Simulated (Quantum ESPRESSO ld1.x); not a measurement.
The numbers below are computed, except where a source is named.
Task: Fr VI, configuration [Hg] 6p2. Level of theory: scalar-relativistic Kohn-Sham, revPBE, spin-unpolarised, spherical densities, point nucleus (ld1.x of Quantum ESPRESSO 7.5). Some entries of the table are withheld. Estimate them.

| orbital | occ. | eigenvalue (hartree) | <r^2> (bohr^2) |
|---|---|---|---|
| 1s | 2 | -3729.23 | 0.0003050 |
| 2s | 2 | -683.853 | 0.004593 |
| 2p | 6 | -578.060 | (1) |
| 3s | 2 | -170.195 | 0.02945 |
| 3p | 6 | -140.393 | 0.03102 |
| 3d | 10 | -112.387 | 0.02575 |
| 4s | 2 | -42.6918 | 0.1382 |
| 4p | 6 | -32.9420 | (2) |
| 4d | 10 | -22.4045 | 0.1763 |
| 4f | 14 | -10.9665 | 0.1861 |
| 5s | 2 | -10.1260 | 0.6272 |
| 5p | 6 | -7.24552 | 0.8031 |
| 5d | 10 | -4.07010 | 1.187 |
| 6s | 2 | -2.85508 | 3.031 |
| 6p | 2 | (3) | 4.239 |

Result: 
(1) 2p <r^2> (bohr^2): 0.004006
(2) 4p <r^2> (bohr^2): 0.1597
(3) 6p eigenvalue (hartree): -2.13853

Timing: the run behind this took 0.83 s of wall time on one thread (processor not recorded).
